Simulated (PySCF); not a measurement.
A mixed set of molecules.

All values: PBE0/def2-SVPD (PySCF) at GFN2-xTB geometries, gas phase, one conformer each. Core orbitals are frozen in the response; Δα² is half the sum of the squared differences of the principal polarisabilities.

Problem. Rank by HOMO energy, lowest first.
A. `FC1=C[SiH2]C=C1`
B. `C(/OC)(=C\SC)F`
C. `COCCPC`
D. `CCP(C)CO`

Solution. A (-6.93 eV), D (-6.63 eV), C (-6.39 eV), B (-5.56 eV).

Problem. Rank by dipole moment, lowest first.
A. `[CH3:1][O:2]/[C:3]([F:4])=[CH:5]/[S:6][CH3:7]` with C1–O2–C3–F4 5°, C3–C5–S6–C7 168°
B. `[CH3:1][O:2][CH2:3][CH2:4][PH:5][CH3:6]` with C1–O2–C3–C4 -171°, O2–C3–C4–P5 33°, C3–C4–P5–C6 -96°
C. `[CH3:1][N:2]([CH3:3])[C:4](=[O:5])[CH2:6][CH2:7][SH:8]` with C1–N2–C4–O5 -179°, N2–C4–C6–C7 -178°, C4–C6–C7–S8 -70°, C6–C7–S8–H 66°
D. `C#CC#CC[SiH3]`
E. `FC1C=C[SiH2]C=1`
F. `[CH3:1][C@@H:2]1[CH2:3][C@H:4]([F:5])[S@@:6]1=[O:7]` with C1–C2–C3–C4 -139°, C2–C3–C4–F5 142°, C3–C4–S6–O7 84°, C1–C2–S6–C4 138°

Solution. D (1.33 D), E (1.56 D), A (1.75 D), B (1.90 D), F (4.56 D), C (5.04 D).

All values together:

```
                   SMILES   formula  μ (D)  HOMO (eV)  LUMO (eV)  α (Å³)  Δα (Å³)  electrons  α per electron (Å³)
            C#CC#CC[SiH3]    C5H6Si   1.33      -6.99      -0.50   13.87    13.56         50                0.277
             CO/C(F)=C/SC   C4H7FOS   1.75      -5.56       0.55   11.92     8.31         64                0.186
          FC1=C[SiH2]C=C1   C4H5FSi   1.56      -6.93      -1.65   10.29     4.51         52                0.198
                   COCCPC   C4H11OP   1.90      -6.39       0.71   12.18     2.26         58                0.210
C[C@@H]1C[C@H](F)[S@@]1=O   C4H7FOS   4.56      -6.86      -0.24   10.51     2.06         64                0.164
            CN(C)C(=O)CCS  C5H11NOS   5.04      -6.48       0.29   14.01     5.20         72                0.195
                 CCP(C)CO   C4H11OP   1.19      -6.63       0.38   12.23     2.46         58                0.211
```

Conformers: `[CH3:1][O:2]/[C:3]([F:4])=[CH:5]/[S:6][CH3:7]` with C1–O2–C3–F4 5°, C3–C5–S6–C7 168°; `[CH3:1][O:2][CH2:3][CH2:4][PH:5][CH3:6]` with C1–O2–C3–C4 -171°, O2–C3–C4–P5 33°, C3–C4–P5–C6 -96°; `[CH3:1][C@@H:2]1[CH2:3][C@H:4]([F:5])[S@@:6]1=[O:7]` with C1–C2–C3–C4 -139°, C2–C3–C4–F5 142°, C3–C4–S6–O7 84°, C1–C2–S6–C4 138°; `[CH3:1][N:2]([CH3:3])[C:4](=[O:5])[CH2:6][CH2:7][SH:8]` with C1–N2–C4–O5 -179°, N2–C4–C6–C7 -178°, C4–C6–C7–S8 -70°, C6–C7–S8–H 66°; `[CH3:1][CH2:2][P:3]([CH3:4])[CH2:5][OH:6]` with C1–C2–P3–C4 -80°, C2–P3–C5–O6 -69°, P3–C5–O6–H -59°.

Problem. How closely does the mean polarisability follow the number of electrons in this set?

Solution. The correlation coefficient is 0.19; α per electron runs from 0.164 to 0.277 Å³.

Timing: 7 timed runs behind this (TDDFT PBE0/def2-SVPD; inputs of 11 to 19 atoms) took 25 to 88 s of wall time each (median 35 s), on one thread of various Arm Neoverse and Intel Xeon processors (where recorded). Some hosts were shared with other jobs, which can slow a run.
